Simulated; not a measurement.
`[CH3][Al]([SiH3])[Cl]` + H₂O → `[OH][Al]([SiH3])[Cl]` + CH₄  (formal hydrolysis of the Al–C bond)

Isolated molecules relaxed with PBE0-D4/def2-TZVP; ΔE leaves out vibrations. CBS: MP2 limit from def2 TZ/QZ plus the TZ coupled-cluster correction, frozen cores. This one scheme is used for every species. DFT in def2-TZVPP. B3LYP here is the variant with VWN-RPA as its local correlation; programs differ in this. HSE06 is defined as in plane-wave codes. Each species was taken in one conformer, which may not be the lowest.

`[CH3][Al]([SiH3])[Cl]`:

Cartesian coordinates in Å:
```
C -0.565 0.264 1.846
Al -0.354 -0.671 0.156
Si 0.777 0.240 -1.816
Cl -1.152 -2.617 -0.019
H -1.110 1.203 1.700
H 0.412 0.531 2.262
H -1.102 -0.332 2.586
H 0.787 -0.705 -2.965
H 2.192 0.588 -1.491
H 0.115 1.501 -2.260
```

H₂O:

```xyz
3

O     0.101    0.156   -0.342
H     0.590    0.192    0.482
H    -0.691   -0.348   -0.140
```

`[OH][Al]([SiH3])[Cl]`:

Cartesian coordinates in Å:
```
O -0.139 -1.952 -1.008
Al 0.234 -0.898 0.255
Si -0.224 1.476 -0.018
Cl 1.084 -1.682 2.012
H 0.013 -2.896 -0.985
H -1.663 1.695 -0.327
H 0.116 2.231 1.217
H 0.579 2.027 -1.145
```

CH₄:

Z-matrix (Å, degrees):
```
C
H 1 1.090
H 1 1.090 2 109.5
H 1 1.090 2 109.5 3 -120.0
H 1 1.090 2 109.5 3 120.0
```

```tsv
level	ΔE (kcal/mol)	difference from CCSD(T)/CBS
LDA (SPW92)	-33.3	1.2
PBE-D4	-33.0	1.5
BLYP-D4	-35.9	-1.4
B97M-V	-36.0	-1.5
PBE0-D4	-33.2	1.3
B3LYP-D4	-35.9	-1.4
r2SCANh-D4	-35.5	-1.0
r2SCAN0-D4	-35.3	-0.8
BHLYP-D4	-36.7	-2.2
CAM-B3LYP-D4	-36.7	-2.2
ωB97X-V	-35.3	-0.8
ωB97M-V	-34.9	-0.4
B2PLYP	-36.7	-2.2
PBE-QIDH	-34.6	-0.1
PBE	-33.4	1.1
revPBE	-33.3	1.2
BLYP	-36.6	-2.1
r2SCAN	-35.8	-1.3
PBE0	-33.6	0.9
B3LYP	-36.6	-2.1
r2SCANh	-35.7	-1.2
r2SCAN0	-35.5	-1.0
HSE06	-33.5	1.0
BHLYP	-37.3	-2.8
CAM-B3LYP	-37.2	-2.7
LC-ωPBE	-34.7	-0.2
HF/def2-SVP	-38.1	-3.6
MP2/def2-SVP	-38.0	-3.5
CCSD/def2-SVP	-37.4	-2.9
CCSD(T)/def2-SVP	-37.2	-2.7
HF/def2-TZVPP	-38.2	-3.7
MP2/def2-TZVPP	-35.8	-1.3
SCS-MP2/def2-TZVPP	-36.5	-2.0
CCSD(T)/def2-TZVPP	-35.2	-0.7
HF/def2-QZVPP	-38.2	-3.7
MP2/def2-QZVPP	-35.4	-0.9
SCS-MP2/def2-QZVPP	-36.1	-1.6
HF/CBS(def2)	-38.2	-3.7
MP2/CBS(def2)	-35.1	-0.6
CCSD/CBS(def2)	-34.8	-0.3
CCSD(T)/CBS	-34.5	0
```

Largest T1 diagnostic among the species: 0.012.

At CCSD(T), def2-SVP lies −2.7 kcal/mol from the extrapolated value and def2-TZVPP −0.7 kcal/mol. Leaving LDA and LC-ωPBE aside and taking each functional with its dispersion term where it has one, the values, not all of them listed here, spread over 4.0 kcal/mol, from B2PLYP to revPBE-D4. In def2-TZVPP, CCSD(T) changes the Hartree–Fock value by +3.0 kcal/mol (the triples alone add +0.3 kcal/mol) and MP2 changes it by +2.4 kcal/mol.

CCSD(T)/CBS has its own doubt, a few kJ/mol and more with outer-core shells, so smaller differences from it don't rank the levels.

Wall times of runs on species here (3 to 10 atoms): BLYP-D4/def2-TZVPP single point (4 runs), 0.2 to 2.3 s each; BHLYP-D4/def2-TZVPP single point (4 runs), 0.25 to 3.3 s each; B3LYP-D4/def2-TZVPP single point (4 runs), 0.25 to 5 s each; B97M-V/def2-TZVPP single point (4 runs), 0.55 to 10 s each; wB97M-V/def2-TZVPP single point (4 runs), 0.55 to 13 s each; PBE0-D4/def2-TZVP vibrational analysis (4 runs), 0.8 s to 1.8 min each. They ran on 2 threads of Arm Neoverse V2 (where recorded). Some hosts were shared, and the program was a development build.
